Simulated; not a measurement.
`C[C](=O)[GaH2]` and `O=[C](O)[GaH2]` differ in one atom or group.

PBE0-D4/def2-TZVP geometries, multiplicity 1. Each molecule was computed in one conformer, which needn't be the lowest.

Scalar relativity is left out up to krypton.

| property | `C[C](=O)[GaH2]` |
| --- | --- |
| size of the dipole moment (PBE/def2-TZVPP) / D | 2.54 |
| zero-point energy (PBE0-D4/def2-TZVP) / kJ/mol | 154.0 |
| LUMO energy (PBE/def2-TZVPP) / eV | -2.18 |
| HOMO energy (B3LYP/def2-TZVPP) / eV | -6.42 |
| HOMO–LUMO gap (B3LYP/def2-TZVPP) / eV | 4.72 |
| HOMO energy (PBE/def2-TZVPP) / eV | -5.36 |

Problem. Give the same properties after the change, and the shifts. (Best estimate.)

Solution. The calculation gave: 
| property | `O=[C](O)[GaH2]` | shift |
| --- | --- | --- |
| size of the dipole moment (PBE/def2-TZVPP) / D | 1.34 | -1.20 |
| zero-point energy (PBE0-D4/def2-TZVP) / kJ/mol | 96.3 | -57.7 |
| LUMO energy (PBE/def2-TZVPP) / eV | -2.67 | -0.49 |
| HOMO energy (B3LYP/def2-TZVPP) / eV | -7.31 | -0.89 |
| HOMO–LUMO gap (B3LYP/def2-TZVPP) / eV | 5.12 | 0.40 |
| HOMO energy (PBE/def2-TZVPP) / eV | -6.14 | -0.78 |

With PBE0 the HOMO falls by 0.91 eV and the LUMO falls by 0.46 eV, so the gap widens by about 0.45 eV. PBE moves the HOMO by -0.78 eV and ωB97M-V by -0.96 eV. The zero-point energy changes by -57.7 kJ/mol with -6 modes. Dipoles are sizes alone; their direction can turn.

B3LYP here is the variant with VWN-RPA as its local correlation; programs differ in this.

Positive LUMOs are unbound, so they and the gaps depend on the basis.

Wall times of runs on species here (7 to 9 atoms): PBE0-D4/def2-TZVPP single point (2 runs), 3.8 to 5.5 s each; B97M-V/def2-TZVPP single point (2 runs), 9.5 to 13 s each; wB97M-V/def2-TZVPP single point (2 runs), 15 s each; PBE0-D4/def2-TZVP relaxation (2 runs), 1.7 to 2 min each; PBE0-D4/def2-TZVP vibrational analysis (2 runs), 2.6 to 2.7 min each. They ran on 2 threads of Arm Neoverse V2 or Intel Xeon Platinum 8175M. The hosts were shared, and the program was a development build.
